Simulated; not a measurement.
These are the eigenvalues of the occupied orbitals of an atom or ion with whole-number occupations (hartree). All-electron calculation, Dirac Kohn-Sham, Slater X-alpha with alpha = 1.036, spin-unpolarised, spherical densities, finite nucleus; Fermi nuclear charge, rms radius of each element as measured or else 0.836 A^(1/3) + 0.57 fm. Program: a radial shooting solver on a logarithmic mesh with Libxc functionals.

| orbital | eigenvalue |
|---|---|
| 1s1/2 | -4382.709 |
| 2s1/2 | -825.5949 |
| 2p1/2 | -798.6175 |
| 2p3/2 | -648.6087 |
| 3s1/2 | -210.4591 |
| 3p1/2 | -197.7521 |
| 3p3/2 | -162.9657 |
| 3d3/2 | -142.3068 |
| 3d5/2 | -135.2513 |
| 4s1/2 | -54.71845 |
| 4p1/2 | -48.86502 |
| 4p3/2 | -39.68366 |
| 4d3/2 | -30.20293 |
| 4d5/2 | -28.50490 |
| 4f5/2 | -15.98113 |
| 4f7/2 | -15.52787 |
| 5s1/2 | -12.62889 |
| 5p1/2 | -10.30094 |
| 5p3/2 | -8.06854 |
| 5d3/2 | -4.60550 |
| 5d5/2 | -4.26804 |
| 6s1/2 | -2.24043 |
| 6p1/2 | -1.54519 |
| 6p3/2 | -1.16389 |
| 5f5/2 | -0.60851 |
| 7s1/2 | -0.39891 |
| 6d3/2 | -0.38906 |

Which element is it, and in what charge state? The configuration may be excited. Open shells, if any, fill j = l - 1/2 first.

Answer. Z = 93, neptunium, charge +1: Np+ in [Rn] 5f4 6d1 7s1. The list shows which subshells hold electrons but not how many an open one holds; the 1s level, -4382.7 hartree, gives Z - s = 93.6 by -(Z - s)^2/2, which with screening and relativity narrows Z to a few neighbours, and the depths of the outer levels then fix element, charge and occupations together.

Timing: the run behind this needed 0.18 s of wall time on one thread (processor not recorded).
